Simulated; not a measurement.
Consider the formal exchange of groups at the Si–C bond: `C[SiH](O)Cl` + `C#[C][GeH2][OH]` → `[OH][GeH2][SiH](O)Cl` + `C#CC`.

Calculated with an electronic-structure code (gas phase, PBE0-D4/def2-TZVP geometries, no zero-point term in ΔE). CBS: MP2 limit from def2 TZ/QZ plus the TZ coupled-cluster correction, frozen cores. This one scheme is used for every species. Functionals use def2-TZVPP. For Ge outer-core shells are correlated without core-valence functions, which leaves a few kJ/mol of doubt a bond. Scalar relativity is left out up to krypton. Each species was taken in one conformer, which may not be the lowest.

```json
{"level": "LDA (SPW92)", "ΔE (eV)": "0.07"}
{"level": "B2PLYP", "ΔE (eV)": "0.39"}
{"level": "r2SCAN0", "ΔE (eV)": "0.33"}
{"level": "CAM-B3LYP", "ΔE (eV)": "0.33"}
{"level": "HF/def2-SVP", "ΔE (eV)": "0.39"}
{"level": "CCSD(T)/def2-SVP", "ΔE (eV)": "0.30"}
{"level": "CCSD(T)/def2-TZVPP", "ΔE (eV)": "0.46"}
{"level": "HF/CBS(def2)", "ΔE (eV)": "0.53"}
```

Problem. What does CCSD(T)/CBS give? (Estimate.)

Solution. Computed: +0.41 eV. The listed levels differ from it by -0.34, -0.02, -0.08, -0.08, -0.02, -0.11, 0.05, 0.12 eV.

Largest T1 diagnostic among the species: 0.012.

From PBE to PBE0 (25 % exact exchange), in def2-TZVPP and without D4, ΔE moves by +0.07 eV. Leaving LDA and LC-ωPBE aside and taking each functional with its dispersion term where it has one, the values, not all of them listed here, spread over 0.23 eV, from PBE-D4 to B2PLYP. LDA lies −0.10 eV from PBE without D4. At CCSD(T), def2-SVP lies −0.11 eV from the extrapolated value and def2-TZVPP +0.05 eV.

CCSD(T)/CBS has its own doubt, a few kJ/mol and more with outer-core shells, so smaller differences from it don't rank the levels.

Wall-clock times of runs on species here (7 to 10 atoms): LC-wPBE/def2-TZVPP single point (2 runs), 0.75 to 3.2 s each; PBE-D4/def2-TZVPP single point (4 runs), 0.7 to 3.5 s each; PBE0-D4/def2-TZVPP single point (4 runs), 0.75 to 4.2 s each; PBE0-D4/def2-TZVP relaxation (4 runs), 4.9 to 63 s each; CCSD(T)/def2-TZVPP single point (4 runs), 7 s to 3 min each; PBE0-D4/def2-TZVP vibrational analysis (4 runs), 21 s to 2.5 min each. They ran on 2 to 4 threads of Arm Neoverse V1 (where recorded). Some hosts were shared, so the times are rough. The program was a development build.
